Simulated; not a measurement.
Reactions of CH₃FSSn (`C[S][Sn][F]`).

Calculated with an electronic-structure code (gas phase, PBE0-D4/def2-TZVP geometries, no zero-point term in ΔE). CBS: MP2 limit from def2 TZ/QZ plus the TZ coupled-cluster correction, frozen cores. This one scheme is used for every species. def2 core potentials past Kr. For Sn outer-core shells are correlated without core-valence functions, which leaves a few kJ/mol of doubt a bond. Each species was taken in one conformer, which may not be the lowest.

Q: Order these by ΔE at CCSD(T)/CBS, lowest first. (An estimate is asked.)
A. `C[S][Sn][F]` + CH₃OH → `C[O][Sn][F]` + CH₃SH
B. `C[S][Sn][F]` + `[OH][Sn]([OH])([Cl])[Cl]` → `C[O][Sn]([OH])([Cl])[Cl]` + `[F][Sn][SH]`
C. `C[S][Sn][F]` + `BO[SiH2]C` → `[CH3][Sn][F]` + `BO[SiH2]SC`
D. `C[S][Sn][F]` + `NC(F)S` → `CSC(N)F` + `[F][Sn][SH]`

A: D (-0.24 eV), A (+0.22 eV), B (+0.45 eV), C (+0.76 eV).

Largest T1 diagnostic: 0.017, for `C[O][Sn][F]`.

Wall times of runs on species here: PBE0-D4/def2-TZVP vibrational analysis (9 runs), 7.5 s to 2.3 min each. They ran on 2 to 4 threads of various AMD EPYC, Arm Neoverse and Intel Xeon processors (where recorded). Some shared hosts; development build.
